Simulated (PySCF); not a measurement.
**UHF on At²⁺ (astatine, charge +2)**

Configuration: [Xe] 4f14 5d10 6s1 6p4, high-spin 4P determinant (an excited configuration). Calculation: PySCF 2.14, in aug-cc-pwCVDZ-PP with ECP60MDF; scalar relativity through the core potential.

- Total energy: -259.908890 hartree
- One-electron energy: -435.8055 hartree
- Hartree (Coulomb) energy: 193.7228 hartree
- Exchange energy: -17.8262 hartree
- ⟨S²⟩: 3.7598
- ⟨L²⟩: 2.006
- Sum of ⟨r⟩: 29.72 bohr
- Sum of ⟨r²⟩: 50.17 bohr²
- Traceless quadrupole moment −½Σ⟨3z² − r²⟩ along its main axis: -2.67 e·bohr²

| shell | electrons | mean orbital energy (eV) | spread (eV) | rms radius, mean of both spins (bohr) |
| --- | --- | --- | --- | --- |
| 5s α | 1 | -233.82 | 0 | 0.852 |
| 5s β | 1 | -232.67 | 0 | 0.852 |
| 5p α | 3 | -159.96 | 0.683 | 0.959 |
| 5p β | 3 | -159.21 | 0.196 | 0.959 |
| 5d α | 5 | -70.660 | 0.803 | 1.19 |
| 5d β | 5 | -69.675 | 0.440 | 1.19 |
| 6s α | 1 | -47.354 | 0 | 2.03 |
| 6p α | 3 | -29.524 | 1.459 | 2.49 |
| 6p β | 1 | -24.500 | 0 | 2.49 |

Energies and moments cover only the electrons outside the core potential. Spin-orbit coupling is strong in this species (close to jj coupling), so the high-spin LS determinant is a model state, not a physical level.
